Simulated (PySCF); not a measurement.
An EPR job on `[O]C1(C(F)(F)Br)CC1` [radical].

Method: UKS B3LYP, def2-TZVP with a decontracted core on Br, pcH-1 on C F H O, non-relativistic, mean-field spin-orbit, GIAO (PySCF 2.14.0). Geometry: GFN2-xTB. The input is one job of a driver script: a line of settings, then coordinates in Å.

Command:
```bash
OMP_NUM_THREADS=1 python probes_run.py task.json out
```

Input:
```
{"job": {"kind": "epr", "basis": "pcH-1"}, "charge": 0, "multiplicity": 2}
O      0.102784    -0.807679    -1.700825
C      0.068242    -0.306595    -0.556293
C      1.401364     0.045504     0.112398
F      1.271644     0.431878     1.394850
F      2.243333    -0.990598     0.113522
Br     2.248232     1.525337    -0.863604
C     -1.117720     0.656879    -0.114689
C     -1.089731    -0.678606     0.469299
H     -0.800519     1.509180     0.468246
H     -1.808898     0.865341    -0.916542
H     -1.756442    -1.432557     0.079536
H     -0.761091    -0.818772     1.488075
```

Task: Give the output.

Result: 
```
UKS, coarse grid
  cycle   1  E = -3003.58276632  |g| = 1.76e+00
  cycle   2  E = -3001.48383803  |g| = 2.32e+00
  cycle   3  E = -3003.09031464  |g| = 1.23e+00
  cycle   4  E = -3003.79209713  |g| = 4.08e-01
  cycle   5  E = -3003.85055676  |g| = 2.53e-01
  cycle   6  E = -3003.87502761  |g| = 5.76e-02
  cycle   7  E = -3003.87605865  |g| = 2.77e-02
  cycle   8  E = -3003.87640636  |g| = 1.53e-02
  cycle   9  E = -3003.87651262  |g| = 3.35e-03
  cycle  10  E = -3003.87651521  |g| = 1.81e-03
  cycle  11  E = -3003.87651508  |g| = 4.46e-04
UKS, final grid
  cycle   1  E = -3003.87650473  |g| = 5.26e-04
  cycle   2  E = -3003.87650457  |g| = 9.29e-04
  cycle   3  E = -3003.87650487  |g| = 1.26e-04
  cycle   4  E = -3003.87650488  |g| = 7.36e-05
  cycle   5  E = -3003.87650490  |g| = 4.16e-05
  cycle   6  E = -3003.87650491  |g| = 1.90e-05
E = -3003.87650491 Eh   <S^2> = 0.7559 (exact 0.7500)
g shifts (ppm)      1          2          3
  rmc          -261       -261       -261
  gc              8         13         68
  oz_so        2713       8651      12014
  total        2461       8404      11821
hyperfine (MHz)  atom isotope    a_iso     a_fc   dipolar eigenvalues
    0   17O     -40.89     -39.79   -192.84     95.24     97.60
    1   13C     -39.87     -39.99    -11.68     -0.77     12.45
    2   13C     -14.14     -14.14     -0.55     -0.42      0.97
    3   19F      -2.58      -2.53     -2.67     -1.13      3.80
    4   19F       2.04       2.33     -5.29     -4.69      9.99
    5  79Br       0.30      -1.10    -11.03     -8.58     19.61
    6   13C      41.30      41.31    -19.83    -19.40     39.23
    7   13C      36.98      36.96    -18.44    -18.11     36.55
    8    1H      16.83      16.81     -9.96     -1.58     11.53
    9    1H      -7.34      -7.35    -10.45     -0.32     10.78
   10    1H      -5.93      -5.94     -9.95     -0.14     10.09
   11    1H      19.34      19.33     -9.43     -1.44     10.88
```

rmc, gc and oz_so are the mass-correction, gauge-correction and orbital-Zeeman/spin–orbit parts of the g shift along its three principal axes; a_iso is the isotropic hyperfine coupling and a_fc its Fermi-contact part. Atoms in this output count from 0.

Task: Get g_iso from the total shifts.

Result: Their mean is 7562 ppm; added to g_e = 2.002319 it gives 2.00988.

In short: ⟨S²⟩ 0.756; g_iso 2.0099.

The structure is a single GFN2-xTB conformer in the gas phase; no vibrational or solvent corrections. Scalar relativity, which matters for contact couplings of copper and heavier atoms, is left out.

On one thread of an Arm Neoverse V1, no GPU, on a shared host, this took 3.7 min wall (grids of density and orbitals included) and 1.4 GiB of memory at its peak.
Labels such as C1 count atoms from 1, the log's own numbers from 0.
